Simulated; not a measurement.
Question: Am V, 91 electrons, occupied as [Rn] 5f4.75 7p0.25 (fractional occupations, a model configuration). All-electron calculation, Dirac Kohn-Sham, PBE, spin-unpolarised, spherical densities, finite nucleus; open shells fill j = l - 1/2 first; Fermi nuclear charge, rms radius 5.9048 fm. Program: a radial shooting solver on a logarithmic mesh with Libxc functionals. Some entries of the table are withheld. Estimate them.

| orbital | occ. | eigenvalue (Ry) | r(max) (bohr) | <r> (bohr) |
|---|---|---|---|---|
| 1s1/2 | 2 | -9196.382 | 0.007664 | 0.01302 |
| 2s1/2 | 2 | -1741.549 | 0.04622 | 0.05380 |
| 2p1/2 | 2 | -1683.431 | 0.03266 | 0.04333 |
| 2p3/2 | 4 | -1353.130 | 0.04199 | 0.05398 |
| 3s1/2 | 2 | -446.6849 | 0.1307 | (1) |
| 3p1/2 | 2 | -419.7215 | 0.1206 | 0.1314 |
| 3p3/2 | 4 | -342.9784 | 0.1391 | 0.1505 |
| 3d3/2 | 4 | -299.9564 | 0.1067 | 0.1295 |
| 3d5/2 | 6 | -284.6679 | 0.1115 | 0.1351 |
| 4s1/2 | 2 | -118.4129 | 0.2903 | 0.3039 |
| 4p1/2 | 2 | -106.0441 | 0.2858 | 0.3015 |
| 4p3/2 | 4 | -85.70915 | 0.3212 | 0.3387 |
| 4d3/2 | 4 | -65.95142 | 0.3084 | 0.3341 |
| 4d5/2 | 6 | -62.25008 | 0.3184 | 0.3451 |
| 4f5/2 | 6 | -36.25006 | (2) | (3) |
| 4f7/2 | 8 | -35.25868 | (4) | (5) |
| 5s1/2 | 2 | (6) | 0.5980 | 0.6266 |
| 5p1/2 | 2 | (7) | 0.6129 | 0.6488 |
| 5p3/2 | 4 | (8) | 0.6849 | 0.7275 |
| 5d3/2 | 4 | -11.97285 | 0.7332 | 0.8047 |
| 5d5/2 | 6 | -11.21958 | 0.7563 | 0.8317 |
| 6s1/2 | 2 | -6.84421 | 1.252 | 1.350 |
| 6p1/2 | 2 | -5.33041 | 1.352 | (9) |
| 6p3/2 | 4 | -4.42062 | 1.531 | (10) |
| 5f5/2 | 4.75 | -3.42957 | 0.9269 | 1.167 |
| 5f7/2 | 0 | -3.32691 | 0.9439 | 1.192 |
| 7p1/2 | 0.25 | -1.97344 | 3.085 | 3.272 |
| 7p3/2 | 0 | -1.77787 | 3.431 | 3.600 |

Answer: 
(1) 3s1/2 <r> (bohr): 0.1402
(2) 4f5/2 r(max) (bohr): 0.2688
(3) 4f5/2 <r> (bohr): 0.3313
(4) 4f7/2 r(max) (bohr): 0.2731
(5) 4f7/2 <r> (bohr): 0.3366
(6) 5s1/2 eigenvalue (Ry): -29.21405
(7) 5p1/2 eigenvalue (Ry): -24.27311
(8) 5p3/2 eigenvalue (Ry): -19.25962
(9) 6p1/2 <r> (bohr): 1.481
(10) 6p3/2 <r> (bohr): 1.682

Run time: the run behind this took 0.27 s of wall time on one thread (processor not recorded).
